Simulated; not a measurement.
Species: BNH₃ (charge -1, singlet). 
Geometry from a B3LYP-D3(BJ)/def2-TZVP optimisation:
SMILES: [BH-]N
```xyz
5

B     -0.9147    -0.1015    -0.0247
N      0.5224    -0.0641     0.0104
H     -1.2697     1.0982     0.0032
H      1.1200     0.7668     0.0496
H      1.0669    -0.9088    -0.0023
```
Charge -1, spin multiplicity 1.

Basis-set convergence of Hartree-Fock and MP2 correlation energies (hartree) with the program. Frozen core in correlated methods unless marked; unrestricted references for open shells; no spin-orbit coupling. Non-relativistic. This anion needs diffuse functions, which these sets lack.

| basis | functions | E(HF) | E(corr, MP2) |
|---|---|---|---|
| cc-pVDZ | 43 | -80.77817 | -0.26800 |
| cc-pVTZ | 102 | -80.81504 | -0.33472 |
| cc-pVQZ | 200 | [?] | [?] |

Fill in the missing entries.


- cc-pVQZ, E(HF): -80.82627
- cc-pVQZ, E(corr, MP2): -0.35838
